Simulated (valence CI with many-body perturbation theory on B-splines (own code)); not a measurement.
# Forbidden lines of Sg⁹⁹⁺

Level of theory: relativistic CI+MBPT: five valence electrons over a frozen Dirac-Fock core [He], radial functions for each j: 11 s, 11 p, 10 d, 8 f, 5 g, 2 h, with the one-electron correlation potential Σ1 (screened to all orders), the two-electron term Σ2, the three-electron term Σ3, Breit, model QED; selected single and double excitations, second order for the rest, scaled by the run's own slope (own B-spline code, finite nucleus).

The last digits are not significant, and no measured levels were compared; by estimate large intervals hold to a few tenths of a per cent, small ones and those within an open d or f shell to about a per cent. Among the levels kept, up to 5700 cm⁻¹ of a level comes from second order outside the variational space, and about a tenth of that is noise between levels of different J, which matters for small intervals.

Lines 1 to 50 of 97 in falling wavelength, among levels below 32988 eV, chosen from the decays that carry over 1 % of a level's rate. Wavelengths and rates use the calculated energies. Electric multipoles are in the length gauge, E1 and E2 with the static RPA response of the core. S is in atomic units (e²a₀⁴ for E2 and M2, e²a₀⁶ for E3), for M1 in squared Bohr magnetons. Weak lines are less certain than strong ones. Lines between different terms over intervals too small for the method are left out, as are lines whose strength nearly cancels. The highest levels of a list are the least certain.

Levels are named by their leading jj configuration (3d3/2^4 stands for four electrons in 3d with j = 3/2), which in mixed levels can hold well under half, so a name can repeat and another be missing. Letters in brackets count levels of one name in rising energy.

| λ vac (Å) | Upper | Lower | Type | A (s⁻¹) | S (a.u.) |
| --- | --- | --- | --- | --- | --- |
| 3.808 | (2s 2p1/2^2 2p3/2 3d5/2) J=9/2 | (2s 2p1/2^2 2p3/2 3s) J=5/2 | E2 | 4.06e+10 | 2.91e-04 |
| 3.800 | (2s^2 2p1/2 2p3/2 3d5/2) J=9/2 | (2s^2 2p1/2 2p3/2 3s) J=5/2 | E2 | 4.11e+10 | 2.91e-04 |
| 2.592 | (2s^2 2p1/2^2 6h11/2) J=11/2 | (2s^2 2p1/2^2 4f7/2) J=7/2 | E2 | 2.96e+12 | 3.71e-03 |
| 2.545 | (2s^2 2p1/2^2 6h9/2) J=9/2 | (2s^2 2p1/2^2 4f5/2) J=5/2 | E2 | 2.86e+12 | 2.72e-03 |
| 1.512 | (2s^2 2p1/2 2p3/2^2) J=3/2 | (2s^2 2p1/2^2 2p3/2) J=3/2 | M1 | 4.39e+12 | 2.25e+00 |
| 1.510 | (2s^2 2p1/2 2p3/2^2) J=5/2 | (2s^2 2p1/2^2 2p3/2) J=3/2 | M1 | 7.25e+11 | 5.55e-01 |
| 1.510 | (2s^2 2p1/2 2p3/2^2) J=5/2 | (2s^2 2p1/2^2 2p3/2) J=3/2 | E2 | 1.41e+11 | 5.93e-06 |
| 1.507 | (2s^2 2p1/2 2p3/2 3p3/2) J=5/2 [a] | (2s^2 2p1/2^2 3p3/2) J=3/2 | M1 | 2.75e+12 | 2.09e+00 |
| 1.506 | (2s^2 2p1/2 2p3/2 3p3/2) J=1/2 [a] | (2s^2 2p1/2^2 3p3/2) J=3/2 | M1 | 2.06e+12 | 5.22e-01 |
| 1.505 | (2s^2 2p1/2 2p3/2 3p3/2) J=3/2 [a] | (2s^2 2p1/2^2 3p3/2) J=3/2 | M1 | 1.13e+12 | 5.69e-01 |
| 1.505 | (2s^2 2p1/2 2p3/2 3d5/2) J=7/2 [a] | (2s^2 2p1/2^2 3d5/2) J=5/2 | M1 | 2.64e+12 | 2.67e+00 |
| 1.505 | (2s^2 2p1/2 2p3/2 3p1/2) J=1/2 | (2s^2 2p1/2^2 3p1/2) J=1/2 | M1 | 2.97e+12 | 7.50e-01 |
| 1.504 | (2s^2 2p1/2 2p3/2 3p1/2) J=3/2 [a] | (2s^2 2p1/2^2 3p1/2) J=1/2 | M1 | 2.03e+12 | 1.02e+00 |
| 1.504 | (2s^2 2p1/2 2p3/2 3d5/2) J=9/2 | (2s^2 2p1/2^2 3d5/2) J=5/2 | E2 | 7.76e+10 | 5.32e-06 |
| 1.504 | (2s^2 2p3/2^3) J=3/2 | (2s^2 2p1/2 2p3/2^2) J=1/2 | M1 | 1.11e+12 | 5.58e-01 |
| 1.497 | (2s^2 2p1/2 2p3/2 3p3/2) J=3/2 [b] | (2s^2 2p1/2^2 3p3/2) J=3/2 | M1 | 1.86e+12 | 9.24e-01 |
| 1.491 | (2s^2 2p1/2 2p3/2^2) J=1/2 | (2s^2 2p1/2^2 2p3/2) J=3/2 | M1 | 2.26e+12 | 5.55e-01 |
| 1.491 | (2s^2 2p1/2 2p3/2^2) J=1/2 | (2s^2 2p1/2^2 2p3/2) J=3/2 | E2 | 1.07e+11 | 1.41e-06 |
| 1.485 | (2s^2 2p1/2 2p3/2 3p1/2) J=3/2 [b] | (2s^2 2p1/2^2 3p1/2) J=1/2 | M1 | 9.56e+11 | 4.64e-01 |
| 1.485 | (2s^2 2p3/2^3) J=3/2 | (2s^2 2p1/2 2p3/2^2) J=5/2 | M1 | 1.15e+12 | 5.58e-01 |
| 1.485 | (2s^2 2p3/2^3) J=3/2 | (2s^2 2p1/2 2p3/2^2) J=5/2 | E2 | 2.29e+11 | 5.91e-06 |
| 1.482 | (2s^2 2p3/2^3) J=3/2 | (2s^2 2p1/2 2p3/2^2) J=3/2 | M1 | 4.55e+12 | 2.20e+00 |
| 1.249 | (2s^2 2p1/2^2 5g9/2) J=9/2 | (2s^2 2p1/2^2 3d5/2) J=5/2 | E2 | 1.10e+13 | 2.99e-04 |
| 1.190 | (2s^2 2p1/2^2 5g7/2) J=7/2 | (2s^2 2p1/2^2 3d3/2) J=3/2 | E2 | 1.04e+13 | 1.77e-04 |
| 1.069 | (2s^2 2p1/2^2 6g9/2) J=9/2 | (2s^2 2p1/2^2 3d5/2) J=5/2 | E2 | 8.08e+12 | 1.01e-04 |
| 1.025 | (2s^2 2p1/2^2 6g7/2) J=7/2 | (2s^2 2p1/2^2 3d3/2) J=3/2 | E2 | 7.71e+12 | 6.23e-05 |
| 0.7085 | (2s^2 2p1/2 2p3/2 3p1/2) J=1/2 | (2s^2 2p1/2 2p3/2^2) J=1/2 | M1 | 9.23e+11 | 2.43e-02 |
| 0.7084 | (2s^2 2p1/2 2p3/2 3p1/2) J=3/2 [a] | (2s^2 2p1/2 2p3/2^2) J=1/2 | E2 | 1.83e+12 | 1.17e-06 |
| 0.7084 | (2s^2 2p1/2 2p3/2 3p1/2) J=3/2 [a] | (2s^2 2p1/2 2p3/2^2) J=1/2 | M1 | 5.24e+11 | 2.76e-02 |
| 0.7081 | (2s^2 2p1/2 2p3/2 3p1/2) J=5/2 | (2s^2 2p1/2 2p3/2^2) J=1/2 | E2 | 4.21e+12 | 4.01e-06 |
| 0.7054 | (2s^2 2p1/2^2 3p1/2) J=1/2 | (2s^2 2p1/2^2 2p3/2) J=3/2 | E2 | 2.15e+13 | 6.72e-06 |
| 0.7054 | (2s^2 2p1/2^2 3p1/2) J=1/2 | (2s^2 2p1/2^2 2p3/2) J=3/2 | M1 | 2.78e+12 | 7.22e-02 |
| 0.7044 | (2s^2 2p1/2 2p3/2 3p1/2) J=1/2 | (2s^2 2p1/2 2p3/2^2) J=5/2 | E2 | 4.36e+12 | 1.35e-06 |
| 0.7043 | (2s^2 2p1/2 2p3/2 3p1/2) J=3/2 [a] | (2s^2 2p1/2 2p3/2^2) J=5/2 | M1 | 1.80e+12 | 9.31e-02 |
| 0.7043 | (2s^2 2p1/2 2p3/2 3p1/2) J=3/2 [a] | (2s^2 2p1/2 2p3/2^2) J=5/2 | E2 | 4.46e+11 | 2.76e-07 |
| 0.7041 | (2s^2 2p1/2 2p3/2 3p1/2) J=3/2 [b] | (2s^2 2p1/2 2p3/2^2) J=1/2 | E2 | 2.38e+12 | 1.47e-06 |
| 0.7041 | (2s^2 2p1/2 2p3/2 3p1/2) J=3/2 [b] | (2s^2 2p1/2 2p3/2^2) J=1/2 | M1 | 3.90e+11 | 2.02e-02 |
| 0.7040 | (2s^2 2p1/2 2p3/2 3p1/2) J=5/2 | (2s^2 2p1/2 2p3/2^2) J=5/2 | E2 | 1.21e+13 | 1.12e-05 |
| 0.7040 | (2s^2 2p1/2 2p3/2 3p1/2) J=5/2 | (2s^2 2p1/2 2p3/2^2) J=5/2 | M1 | 1.32e+12 | 1.02e-01 |
| 0.7038 | (2s^2 2p1/2 2p3/2 3p1/2) J=1/2 | (2s^2 2p1/2 2p3/2^2) J=3/2 | E2 | 6.55e+12 | 2.02e-06 |
| 0.7038 | (2s^2 2p1/2 2p3/2 3p1/2) J=1/2 | (2s^2 2p1/2 2p3/2^2) J=3/2 | M1 | 2.36e+12 | 6.10e-02 |
| 0.7037 | (2s^2 2p1/2 2p3/2 3p1/2) J=3/2 [a] | (2s^2 2p1/2 2p3/2^2) J=3/2 | E2 | 1.23e+13 | 7.60e-06 |
| 0.7034 | (2s^2 2p1/2 2p3/2 3p1/2) J=5/2 | (2s^2 2p1/2 2p3/2^2) J=3/2 | E2 | 3.04e+12 | 2.80e-06 |
| 0.7000 | (2s^2 2p1/2 2p3/2 3p1/2) J=3/2 [b] | (2s^2 2p1/2 2p3/2^2) J=5/2 | E2 | 1.18e+13 | 7.06e-06 |
| 0.7000 | (2s^2 2p1/2 2p3/2 3p1/2) J=3/2 [b] | (2s^2 2p1/2 2p3/2^2) J=5/2 | M1 | 4.46e+11 | 2.27e-02 |
| 0.6994 | (2s^2 2p1/2 2p3/2 3p1/2) J=3/2 [b] | (2s^2 2p1/2 2p3/2^2) J=3/2 | E2 | 1.58e+12 | 9.46e-07 |
| 0.6994 | (2s^2 2p1/2 2p3/2 3p1/2) J=3/2 [b] | (2s^2 2p1/2 2p3/2^2) J=3/2 | M1 | 1.32e+12 | 6.70e-02 |
| 0.6265 | (2s 2p1/2^2 2p3/2 3p3/2) J=7/2 | (2s 2p1/2^2 2p3/2^2) J=3/2 | E2 | 9.33e+11 | 6.44e-07 |
| 0.6207 | (2s^2 2p1/2 2p3/2 3p3/2) J=3/2 [b] | (2s^2 2p1/2 2p3/2^2) J=1/2 | E2 | 4.97e+12 | 1.64e-06 |
| 0.6207 | (2s 2p1/2^2 2p3/2 3p3/2) J=7/2 | (2s 2p1/2^2 2p3/2^2) J=5/2 | E2 | 8.83e+12 | 5.81e-06 |

A run of the calculation behind this took 95 s of wall time on one thread of Arm Neoverse V1. The host was shared, so the time is rough.
